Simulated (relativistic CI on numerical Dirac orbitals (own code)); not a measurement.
# Electric-dipole transitions in Hs LIII

These numbers are calculated, not measured: Dirac-Coulomb-Breit CI, orbitals from a KLI potential per configuration, QED by a radiative potential, unscaled Slater integrals (own radial code, finite nucleus).

Configurations in the expansion (outside the closed core [Ar] 3d10): 4s2 4p6 4d10 4f10, 4s2 4p6 4d9 4f11, 4s2 4p6 4d8 4f12, 4s2 4p6 4d10 4f9 5s, 4s2 4p5 4d10 4f11, 4s2 4p6 4d10 4f8 5s2, 4s2 4p6 4d10 4f9 5p, 4s2 4p6 4d10 4f8 5s 5p, 4s2 4p6 4d9 4f10 5s, 4s2 4p4 4d10 4f12, 4s 4p6 4d10 4f11, 4s2 4p5 4d9 4f12, 4p6 4d10 4f12, 4s 4p6 4d9 4f12, 4p6 4d10 4f11 5s, 4p6 4d10 4f11 5p, 4p6 4d10 4f10 5s2. Levels of other configurations are missing.

```tsv
λ vac (Å)	Lower	Upper	A (s⁻¹)	E lower (eV)	E upper (eV)
24.628	4s2 4p6 4d10 4f10 5I_8 [1]	4s2 4p6 4d9 4f11 5H°_7 [186]	7.12e+12	0.000	503.434
24.823	4s2 4p6 4d10 4f10 5I_8 [9]	4s2 4p6 4d9 4f11 3K°_8 [342]	1.03e+12	34.369	533.838
24.824	4s2 4p6 4d10 4f10 5I_7 [8]	4s2 4p6 4d9 4f11 5H°_6 [311]	3.46e+12	30.220	529.669
24.837	4s2 4p6 4d10 4f10 3H_6 [4]	4s2 4p6 4d9 4f11 3G°_5 [225]	6.39e+12	13.343	512.541
24.851	4s2 4p6 4d10 4f10 3G_5 [2]	4s2 4p6 4d9 4f11 3F°_4 [202]	1.70e+12	7.724	506.643
24.853	4s2 4p6 4d10 4f10 5I_8 [9]	4s2 4p6 4d9 4f11 3I°_7 [337]	4.53e+12	34.369	533.238
24.860	4s2 4p6 4d10 4f10 3F_4 [6]	4s2 4p6 4d9 4f11 3D°_3 [236]	2.63e+12	16.125	514.853
24.875	4s2 4p6 4d10 4f10 5G_6 [13]	4s2 4p6 4d9 4f11 5F°_5 [363]	6.09e+12	38.618	537.056
25.004	4s2 4p6 4d10 4f10 5F_5 [11]	4s2 4p6 4d9 4f11 3G°_4 [338]	2.72e+12	37.560	533.424
25.034	4s2 4p6 4d10 4f10 5G_5 [18]	4s2 4p6 4d9 4f11 5D°_4 [365]	4.03e+12	42.206	537.462
25.078	4s2 4p6 4d10 4f10 3L_9 [16]	4s2 4p6 4d9 4f11 3K°_8 [342]	3.90e+12	39.452	533.838
25.088	4s2 4p6 4d10 4f10 3F_4 [5]	4s2 4p6 4d9 4f11 3D°_3 [217]	3.31e+12	15.209	509.400
25.165	4s2 4p6 4d10 4f10 3G_5 [2]	4s2 4p6 4d9 4f11 3H°_5 [171]	9.04e+11	7.724	500.415
25.230	4s2 4p6 4d10 4f10 3G_5 [2]	4s2 4p6 4d9 4f11 3F°_4 [165]	3.19e+12	7.724	499.142
25.276	4s2 4p6 4d10 4f10 3F_4 [6]	4s2 4p6 4d9 4f11 3F°_4 [202]	1.95e+12	16.125	506.643
25.289	4s2 4p6 4d10 4f10 3G_5 [2]	4s2 4p6 4d9 4f11 3G°_5 [159]	9.20e+11	7.724	497.993
25.331	4s2 4p6 4d10 4f10 3M_10 [20]	4s2 4p6 4d9 4f11 3L°_9 [336]	3.15e+12	43.358	532.818
25.381	4s2 4p6 4d10 4f10 3G_5 [2]	4s2 4p6 4d9 4f11 3G°_5 [153]	1.54e+12	7.724	496.217
25.431	4s2 4p6 4d10 4f10 3D_2 [3]	4s2 4p6 4d9 4f11 3P°_1 [154]	4.64e+12	8.810	496.350
25.497	4s2 4p6 4d10 4f10 3H_6 [4]	4s2 4p6 4d9 4f11 3H°_6 [167]	3.46e+12	13.343	499.618
25.681	4s2 4p6 4d10 4f10 3F_4 [5]	4s2 4p6 4d9 4f11 3G°_5 [159]	1.24e+12	15.209	497.993
25.699	4s2 4p6 4d10 4f10 5I_8 [1]	4s2 4p6 4d9 4f11 5I°_8 [133]	4.09e+12	0.000	482.450
25.768	4s2 4p6 4d10 4f10 1D_2 [7]	4s2 4p6 4d9 4f11 1D°_2 [187]	3.10e+12	22.543	503.700
25.960	4s2 4p6 4d10 4f10 3M_10 [20]	4s2 4p6 4d9 4f11 3M°_10 [265]	2.46e+12	43.358	520.958
25.978	4s2 4p6 4d10 4f10 3K_8 [29]	4s2 4p6 4d9 4f11 1L°_8 [296]	2.48e+12	49.976	527.242
25.980	4s2 4p6 4d10 4f10 3F_4 [5]	4s2 4p6 4d9 4f11 3F°_4 [141]	1.77e+12	15.209	492.446
26.072	4s2 4p6 4d10 4f10 3D_2 [3]	4s2 4p6 4d9 4f11 3F°_3 [135]	2.45e+12	8.810	484.348
26.293	4s2 4p6 4d10 4f10 5I_8 [9]	4s2 4p6 4d9 4f11 3K°_8 [198]	1.16e+12	34.369	505.911
26.668	4s2 4p6 4d10 4f10 3G_5 [2]	4s2 4p6 4d9 4f11 3H°_6 [123]	9.31e+11	7.724	472.646
26.789	4s2 4p6 4d10 4f10 5I_8 [1]	4s2 4p6 4d9 4f11 5K°_9 [110]	4.88e+11	0.000	462.825
```

Terms are leading LS components. Brackets give the number of a level in order of energy, since labels repeat. The list gives strong lines, with weight on those to low levels, without lines whose two gauges differ by over a factor of 2.5, among the lowest 400 of 9932 levels, so that lines to higher ones, which can be the strongest, are missing. Levels whose partners in the same complex of configurations lie outside the list can be far off, and so can their lines. Rates are taken at the computed energies, electric ones in the length gauge.

At this charge energies of transitions that change n are usually good to better than 1 %, and those within a shell (Δn = 0) to a few per cent.

LS names give the leading component of a level, which can be under half, so a name can repeat, a term be missing and a line seem to break the LS rules.

Cost: the run behind this took 26 s on one thread (processor not recorded).
